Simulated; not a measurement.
Correlation energies from several functionals, in hartree. Species: Zn [Ar] 3d10 4s2; Li [He] 2s1; P [Ne] 3s2 3p3; Rf4+ [Rn] 5f14; Al2+ [Ne] 3s1. Calculated with a radial shooting solver on a logarithmic mesh with Libxc functionals: non-relativistic Kohn-Sham, LDA (Slater exchange, Perdew-Wang correlation), spin-polarised, spherical densities, point nucleus. Every spin shell is full or empty, so the densities are truly spherical. Functionals are evaluated on that one density, not self-consistently.

| functional | Zn | Li | P | Rf4+ | Al2+ |
|---|---|---|---|---|---|
| PW92 | -2.6528 | -0.15016 | -1.1123 | -11.043 | -0.87670 |
| PZ | -2.6488 | -0.14953 | -1.1075 | -11.058 | -0.87355 |
| Wigner | -1.5848 | -0.10415 | -0.68870 | -5.4703 | -0.54277 |
| Chachiyo | -2.6118 | -0.14699 | -1.0898 | -10.936 | -0.86093 |
| PBE | -1.4005 | -0.050761 | -0.52375 | -6.6522 | -0.39168 |
| LYP | -1.4306 | -0.053743 | -0.56758 | -5.6493 | -0.44319 |
| P86 | -1.5946 | -0.052176 | -0.59461 | -7.4374 | -0.44032 |
| PW91 | -1.5207 | -0.056852 | -0.57523 | -7.1169 | -0.43377 |
| AM05 | -2.4414 | -0.13110 | -1.0065 | -10.470 | -0.79050 |
| OP (B88) | -1.3756 | -0.061758 | -0.54326 | -5.5866 | -0.43145 |
| TPSS | -1.4048 | -0.048941 | -0.52887 | -6.6487 | -0.39314 |
| revTPSS | -1.4290 | -0.052013 | -0.54387 | -6.6918 | -0.40307 |
| r2SCAN | -1.4347 | -0.046033 | -0.52834 | -6.7091 | -0.39347 |
| B95 | -1.6755 | -0.053623 | -0.60009 | -8.3557 | -0.46197 |
| Tao-Mo | -1.3356 | -0.034351 | -0.47734 | -6.5366 | -0.35390 |

Time and hardware: 5 timed runs behind this needed 0.08 to 0.36 s of wall time each (median 0.13 s), on one thread (processor not recorded).
